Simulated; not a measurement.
`C[SiH2]C[SiH2]F` → `C[SiH2]CF` + `[SiH2]`  (silylene formation by 1,1-elimination)

Gas-phase electronic energies from the program, PBE0-D4/def2-TZVP geometries. CBS: MP2 limit from def2 TZ/QZ plus the TZ coupled-cluster correction, frozen cores. This one scheme is used for every species. Functionals use def2-TZVPP. HSE06 is defined as in plane-wave codes. Each species was taken in one conformer, which may not be the lowest.

`C[SiH2]C[SiH2]F`:

Z-matrix (Å, degrees):
```
C
Si 1 1.869
H 1 1.093 2 110.9
H 1 1.092 2 110.8 3 -120.0
H 1 1.093 2 110.9 3 120.1
C 2 1.878 1 111.3 3 -60.1
H 2 1.490 1 109.9 3 179.0
H 2 1.490 1 109.9 3 60.8
Si 6 1.850 2 115.1 1 179.9
H 6 1.096 2 108.4 1 -58.2
H 6 1.096 2 108.4 1 58.0
F 9 1.605 6 110.0 2 179.9
H 9 1.484 6 111.2 2 61.5
H 9 1.484 6 111.2 2 -61.6
```

`C[SiH2]CF`:

Z-matrix (Å, degrees):
```
C
Si 1 1.866
H 1 1.092 2 111.1
H 1 1.093 2 111.0 3 -120.4
H 1 1.092 2 110.1 3 119.9
C 2 1.896 1 110.5 3 -177.3
H 2 1.488 1 110.8 3 -56.7
H 2 1.491 1 111.4 3 64.3
F 6 1.395 2 110.1 1 56.9
H 6 1.096 2 111.3 1 -62.7
H 6 1.095 2 111.7 1 177.0
```

`[SiH2]`:

Cartesian coordinates in Å:
```
Si -0.134 0.596 0.365
H -0.408 -0.886 0.602
H 0.542 0.290 -0.968
```

Is it downhill or uphill in electronic energy at CCSD(T)/CBS, and by how much? (Estimate.)

The calculation gave: Uphill: ΔE = +495.3 kJ/mol.

What do these levels give: BLYP-D4, r2SCAN0-D4, HSE06-D4, PBE-QIDH, PBE, PBE0, r2SCANh, HSE06, RPA@PBE/def2-TZVPP, CCSD/def2-SVP, MP2/CBS(def2), CCSD/CBS(def2)? (An estimate is asked.)

The calculation gave: BLYP-D4 458.7, r2SCAN0-D4 514.2, HSE06-D4 492.4, PBE-QIDH 510.7, PBE 467.2, PBE0 485.3, r2SCANh 507.9, HSE06 485.1, RPA@PBE/def2-TZVPP 455.6, CCSD/def2-SVP 447.6, MP2/CBS(def2) 528.6, CCSD/CBS(def2) 491.6 kJ/mol.

What do rigid-rotor, harmonic-oscillator terms from PBE0-D4/def2-TZVP frequencies (298.15 K, 1 bar) make of the CCSD(T)/CBS value? (An estimate is asked.)

Computed: ΔZPE = -15.5 kJ/mol, ΔH = +483.9 kJ/mol, ΔS = 147 J/(mol·K), ΔG = +440.1 kJ/mol. Modes under 50 cm⁻¹ make the entropy rough.

Largest T1 diagnostic among the species: 0.014.

At CCSD(T), def2-SVP lies −45.3 kJ/mol from the extrapolated value and def2-TZVPP −11.0 kJ/mol. The D4 term adds +14.1 kJ/mol with B3LYP and +7.7 kJ/mol with PBE0; it sums over pairs of atoms, weighted by their polarisabilities, and B3LYP, whose exchange is more repulsive, gets the larger term. Leaving LDA and LC-ωPBE aside and taking each functional with its dispersion term where it has one, the values spread over 55.6 kJ/mol, from BLYP-D4 to r2SCAN0-D4. LDA lies +38.3 kJ/mol from PBE without D4.

B3LYP here is the variant with VWN-RPA as its local correlation; programs differ in this.

Wall times of runs on species here (3 to 14 atoms): BLYP-D4/def2-TZVPP single point (3 runs), 0.25 to 2.8 s each; LC-wPBE/def2-TZVPP single point (2 runs), 2.8 to 3.6 s each; r2SCAN0-D4/def2-TZVPP single point (3 runs), 0.5 to 6 s each; CCSD(T)/def2-SVP single point (3 runs), 0.15 to 7 s each; PBE0-D4/def2-TZVP vibrational analysis (3 runs), 0.9 s to 3.2 min each; CCSD(T)/def2-TZVPP single point (3 runs), 0.35 s to 8.8 min each. They ran on 2 to 4 threads of Arm Neoverse V1 or Intel Xeon Platinum 8488C (where recorded). Some hosts were shared with other jobs. The program was a development build.
